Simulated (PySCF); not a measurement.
Magnetic shielding above rings: a mixed set.

NICS is the negative of the GIAO shielding at a point without a nucleus: at the ring centre (0) and 1 Å above and below it (1); zz is the component along the ring normal. Level: GIAO PBE0/pcSseg-1 (PySCF, non-relativistic, gas phase) on the GFN2-xTB geometries, one conformer each. Atom numbers follow the mapped SMILES.

Question: Order these rings by mean NICS(1)zz, lowest (most negative) first (ppm).
A. ring C4–C5–C6 in `[OH:1][CH2:2][PH:3][CH:4]1[CH2:5][CH2:6]1`
B. ring C3–O4–C5–C6–C8–C9 in `[CH3:1][CH2:2][C@@H:3]1[O:4][CH2:5][C@@H:6]([Cl:7])[CH2:8][C:9]1=[O:10]`
C. ring Si3–Si4–C5–Si6 in `[N:1]#[C:2][SiH:3]1[SiH2:4][CH2:5][SiH2:6]1`
D. ring C1–N2–N3–C4–C5–N9 in `[cH:1]1[n:2][n:3][cH:4][c:5]([CH:6]2[CH2:7][CH2:8]2)[n:9]1`
E. ring C3–O6–C7 in `[CH3:1][O:2][C@@:3]1([C:4]#[N:5])[O:6][C@H:7]1[C:8]([F:9])([F:10])[F:11]`
F. ring N4–N5–C6–C7–N9 in `[CH:1]#[C:2][CH2:3][n:4]1[n:5][cH:6][c:7]([CH3:8])[n:9]1`
G. ring C2–C3–P4–C6–C7 in `[F:1][C:2]1=[CH:3][P:4]([PH2:5])[CH2:6][CH2:7]1`

Answer: F (-32.2), D (-25.0), A (-23.3), E (-20.0), G (-2.0), B (1.7), C (6.8).

```
                      SMILES                                                     ring  NICS(0)  NICS(1)  NICS(1)zz  HOMA  rms pucker (Å)  ring atoms with four or more neighbours
              C#CCn1ncc(C)n1      5-membered ring with 3 N; formal bonds all aromatic    -13.0    -13.0      -32.2  0.98            0.00                                        0
             c1nncc(C2CC2)n1      6-membered ring with 3 N; formal bonds all aromatic     -3.3    -10.4      -25.0  0.97            0.00                                        0
                    OCPC1CC1           3-membered carbocycle; formal bonds all single    -44.2     -8.6      -23.3     –            0.00                                        3
CO[C@@]1(C#N)O[C@H]1C(F)(F)F          3-membered ring with O; formal bonds all single    -45.2     -7.1      -20.0     –            0.00                                        2
                FC1=CP(P)CC1  5-membered ring with P; formal bonds 1 double, 4 single     -4.3     -2.8       -2.0     –            0.12                                        2
  CC[C@@H]1OC[C@@H](Cl)CC1=O          6-membered ring with O; formal bonds all single      0.1     -1.6        1.7     –            0.21                                        4
     N#C[SiH]1[SiH2]C[SiH2]1       4-membered ring with 3 Si; formal bonds all single      2.7     -0.3        6.8     –            0.01                                        4
```

NICS(0) gives another order. The isotropic NICS(1) gives the same order. HOMA uses Krygowski's 1993 parameters; it is left out where a ring has a four-coordinate atom, a triple bond, no multiple bond or a kind of bond without parameters. NICS(1) and NICS(1)zz are means over the two faces.

Run times: 7 timed runs behind this (PBE0/pcSseg-1 NMR shielding; inputs of 13 to 21 atoms) took 27 to 81 s of wall time each (median 45 s), on one thread of various Arm Neoverse and Intel Xeon processors (where recorded). Some hosts were shared with other jobs, which can slow a run.
